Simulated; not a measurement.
Values are calculated unless marked as measured or tabulated.
All-electron atom: Yb+ in [Xe] 4f14 6p1 (not the ground configuration). Code: a radial shooting solver on a logarithmic mesh with Libxc functionals. Model: scalar-relativistic Kohn-Sham, exchange-only B88, spin-polarised, spherical densities, point nucleus; open shells are filled with parallel spins first (spin-orbit coupling, left out, can overturn this in heavy ions).

Radial electron density D(r) = 4 pi r^2 rho(r):

r (bohr)  D(r) (e/bohr)    spin D(r)
0.002163          19.31  -0.00000272
0.002538          24.11  -0.00000270
0.002955          29.51  -0.00000219
0.003468          36.14    -6.47e-07
0.004069          43.71   0.00000273
0.004775          52.10   0.00000931
0.005559          60.59    0.0000205
0.006524          69.70    0.0000409
0.007656          78.38    0.0000753
0.008913          85.58     0.000128
0.01046           91.28     0.000216
0.01227           94.39     0.000351
0.0144            94.56     0.000551
0.01677           92.27     0.000820
0.01968           88.35      0.00120
0.02309           84.83      0.00168
0.02688           84.08      0.00220
0.03155           87.99      0.00275
0.03702           97.25      0.00314
0.04344           109.9      0.00321
0.05058           121.2      0.00280
0.05935           126.9      0.00187
0.06965           123.3     0.000681
0.08108           112.8    -0.000123
0.09515           101.0    0.0000842
0.1117            96.58      0.00165
0.131             102.6      0.00370
0.1525            111.8      0.00416
0.179             113.4      0.00112
0.2101            99.42     -0.00536
0.2446            77.16      -0.0116
0.287             58.63      -0.0144
0.3368            54.92      -0.0130
0.3952            61.57      -0.0125
0.4601            65.47      -0.0170
0.54              59.26      -0.0239
0.6336            45.27      -0.0227
0.7377            31.84     -0.00747
0.8657            22.13       0.0183
1.016             16.69       0.0387
1.192             13.09       0.0398
1.388             9.849       0.0236
1.629             6.476      0.00516
1.911             3.669      0.00883
2.225             1.873       0.0463
2.611            0.8611        0.118
3.064            0.4562        0.201
3.596            0.3425        0.268
4.186            0.3060        0.285
4.912            0.2472        0.242
5.765            0.1617        0.161
6.711           0.08534       0.0851
7.875           0.03308       0.0330
9.242          0.009377      0.00937
10.85          0.001866      0.00187
12.63         0.0002771     0.000277

D(r) has 4 maxima, at r = 0.0134, 0.0608, 0.169, 0.456 bohr, and minima at 0.0258, 0.110, 0.324 bohr, inside which lie 1.92, 11.10, 29.75 electrons.

Time and hardware: the run behind this took 0.4 s of wall time on one thread (processor not recorded).
